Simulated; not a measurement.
Charge is removed step by step from the 2s1/2 level of Zn3+, starting from [Ar] 3d9. Code: a radial shooting solver on a logarithmic mesh with Libxc functionals. Model: Dirac Kohn-Sham, PBEsol, spin-unpolarised, spherical densities, finite nucleus; open shells fill j = l - 1/2 first; Fermi nuclear charge, rms radius 3.9283 fm. At the starting occupation the eigenvalue is -1199.3 eV. Estimate the energy to remove one whole electron from this level, the eigenvalue at the end, and how far E(n) bends from a straight line.

Answer. Delta-SCF 1229.2 eV; final eigenvalue -1259.8 eV; the deviation from the straight line is -7.559 eV at 0.5 electron removed, the largest on the grid computed. Slater's transition state (half an electron removed) gives 1229.1 eV. Integrating minus the eigenvalue over the occupation (Janak's theorem) gives 1229.2 eV. The mean slope of the eigenvalue, de/dn, is 60.5 eV per electron.

Timing: 5 timed runs behind this took 0.11 s of wall time each, on one thread (processor not recorded).
